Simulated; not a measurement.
Values are calculated unless marked as measured or tabulated.
Ra2+, configuration [Rn] (the NIST ground configuration).

Level of theory: Dirac Kohn-Sham, BLYP, spin-unpolarised, spherical densities, point nucleus (a radial shooting solver on a logarithmic mesh with Libxc functionals).

Energy parts (hartree):
part                       energy
total                 -25050.9203
kinetic                30053.1575
electron-nucleus      -64072.8129
Hartree                 9411.3762
exchange-correlation    -442.6411

Orbitals (lengths in bohr, moments of r in powers of bohr; <r^-3> diverges for s and p1/2; r(max) is where P^2 peaks):
orbital,occ.,eigenvalue (hartree),r(max),<r^2>,<r^-3>,<r>
1s1/2,2,-3823.561,0.008768,0.0002958,-,0.01455
2s1/2,2,-702.2973,0.05186,0.004392,-,0.06041
2p1/2,2,-676.0976,0.03742,0.003055,-,0.04920
2p3/2,4,-563.0023,0.04586,0.004226,30090,0.05890
3s1/2,2,-174.4916,0.1461,0.02841,-,0.1571
3p1/2,2,-162.6325,0.1356,0.02565,-,0.1480
3p3/2,4,-136.8881,0.1525,0.03185,7320,0.1655
3d3/2,4,-117.8574,0.1177,0.02404,1296,0.1431
3d5/2,6,-112.5217,0.1222,0.02571,1022,0.1484
4s1/2,2,-43.12502,0.3263,0.1334,-,0.3436
4p1/2,2,-37.86493,0.3229,0.1340,-,0.3429
4p3/2,4,-31.30998,0.3561,0.1629,1879,0.3786
4d3/2,4,-22.85957,0.3450,0.1647,308.3,0.3779
4d5/2,6,-21.64283,0.3548,0.1742,237.0,0.3889
4f5/2,6,-10.58036,0.3058,0.1749,56.30,0.3851
4f7/2,8,-10.27788,0.3102,0.1799,52.97,0.3907
5s1/2,2,-9.31596,0.6894,0.5993,-,0.7320
5p1/2,2,-7.36149,0.7139,0.6627,-,0.7679
5p3/2,4,-5.92143,0.7867,0.8106,410.1,0.8494
5d3/2,4,-3.09401,0.8679,1.093,52.72,0.9792
5d5/2,6,-2.88986,0.8932,1.163,39.90,1.010
5f5/2,0,-0.30094,1.427,7.314,2.031,2.369
5f7/2,0,-0.29107,1.474,7.915,1.797,2.465
6s1/2,2,-1.72022,1.518,3.123,-,1.671
6p1/2,2,-1.20066,1.684,4.056,-,1.899
6p3/2,4,-0.98813,1.888,5.150,58.63,2.140
7s1/2,0,-0.46820,3.641,17.31,-,3.947

The highest occupied level is 6p3/2 at -26.888 eV. For comparison, the ionisation energy in NIST's Atomic Spectra Database is 31 eV (theoretical). In exact Kohn-Sham theory the highest level is minus the ionisation energy, but local and semilocal functionals leave it too shallow, through self-interaction and a potential that decays too fast; potentials with the right tail come closer. Summed over all electrons, <r^2> = 57.97 bohr^2, which gives a Langevin (diamagnetic) susceptibility term of -45.9 x 10^-6 cm^3/mol.

The run behind this took 0.21 s of wall time on one thread (processor not recorded).
